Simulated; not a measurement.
Values are calculated unless marked as measured or tabulated.
Isoelectronic series with 36 electrons, all held in the configuration [Kr], which need not be the ground one along the series. Level of theory: Dirac Kohn-Sham, PBE, spin-unpolarised, spherical densities, finite nucleus; Fermi nuclear charge, rms radius of each element as measured or else 0.836 A^(1/3) + 0.57 fm (a radial shooting solver on a logarithmic mesh with Libxc functionals). Total energies (hartree) and orbital eigenvalues (eV):

ion,E (hartree),4p3/2,4p1/2
Kr,-2790.45584,-9.0413,-9.6775
Nb5+,-3815.18980,-93.2229,-95.5980
Pd10+,-5018.03249,-226.9303,-232.5878
Sb15+,-6402.82805,-406.2174,-417.3675
Ba20+,-7974.7324,-630.1399,-649.8291
Pm25+,-9740.0905,-898.4936,-930.8006
Dy30+,-11706.4859,-1211.384,-1261.655
Lu35+,-13883.1201,-1569.090,-1644.223
Os40+,-16281.0342,-1972.003,-2080.816
Tl45+,-18913.4281,-2420.611,-2574.292
Rn50+,-21796.0526,-2915.479,-3128.172
Pa55+,-24949.4618,-3457.232,-3746.837
Cm60+,-28397.3065,-4046.572,-4435.762
Md65+,-32170.9997,-4684.248,-5201.936
Sg70+,-36309.8687,-5371.061,-6054.416
Rg75+,-40864.8853,-6107.854,-7005.221
Lv80+,-45904.5561,-6895.495,-8070.738

Time and hardware: 17 timed runs behind this took 0.12 to 0.14 s of wall time each (median 0.13 s), on one thread (processor not recorded).
